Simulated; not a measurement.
Species: the bohrium ion Bh2+. Configuration: [Rn] 5f14 6d4 7s1 (the NIST ground configuration). All-electron calculation, Dirac Kohn-Sham, Slater X-alpha with alpha = 0.667, spin-unpolarised, spherical densities, point nucleus; open shells fill j = l - 1/2 first. Program: a radial shooting solver on a logarithmic mesh with Libxc functionals.

Unscreened Slater integrals over Kohn-Sham orbitals (hartree). Large and small components are both included. Empty in this configuration: 6d5/2.

integral            value
F0(6d3/2,6d3/2)   0.46692
F2(6d3/2,6d3/2)   0.24723
F0(6d3/2,7s1/2)   0.38642
G2(6d3/2,7s1/2)   0.13769
F0(6d3/2,5f7/2)   0.58401
F2(6d3/2,5f7/2)   0.17784
G3(6d3/2,5f7/2)  0.062630
G5(6d3/2,5f7/2)  0.048839
F0(6d3/2,5f5/2)   0.58591
F2(6d3/2,5f5/2)   0.17336
G1(6d3/2,5f5/2)  0.069587
G3(6d3/2,5f5/2)  0.058269
F0(6d3/2,6d5/2)   0.45178
F2(6d3/2,6d5/2)   0.23837
G2(6d3/2,6d5/2)   0.23736
G4(6d3/2,6d5/2)   0.15788
F0(7s1/2,7s1/2)   0.34585
F0(7s1/2,5f7/2)   0.43826
G3(7s1/2,5f7/2)  0.021252
F0(7s1/2,5f5/2)   0.43920
G3(7s1/2,5f5/2)  0.020397
F0(7s1/2,6d5/2)   0.37906
G2(7s1/2,6d5/2)   0.15075
F0(5f7/2,5f7/2)    1.0715
F2(5f7/2,5f7/2)   0.53978
F4(5f7/2,5f7/2)   0.35680
F6(5f7/2,5f7/2)   0.26386
F0(5f7/2,5f5/2)    1.0855
F2(5f7/2,5f5/2)   0.54677
F4(5f7/2,5f5/2)   0.36155
G2(5f7/2,5f5/2)   0.54540
G4(5f7/2,5f5/2)   0.36080
G6(5f7/2,5f5/2)   0.26692
F0(5f7/2,6d5/2)   0.55217
F2(5f7/2,6d5/2)   0.15713
F4(5f7/2,6d5/2)  0.077253
G1(5f7/2,6d5/2)  0.060497
G3(5f7/2,6d5/2)  0.051106
G5(5f7/2,6d5/2)  0.040217
F0(5f5/2,5f5/2)    1.1001
F2(5f5/2,5f5/2)   0.55456
F4(5f5/2,5f5/2)   0.36699
F0(5f5/2,6d5/2)   0.55378
F2(5f5/2,6d5/2)   0.15294
F4(5f5/2,6d5/2)  0.074067
G1(5f5/2,6d5/2)  0.054884
G3(5f5/2,6d5/2)  0.047435
G5(5f5/2,6d5/2)  0.037610
F0(6d5/2,6d5/2)   0.43826
F2(6d5/2,6d5/2)   0.23189
F4(6d5/2,6d5/2)   0.15407

Run time: the calculation behind this took 0.18 s on one thread (processor not recorded).
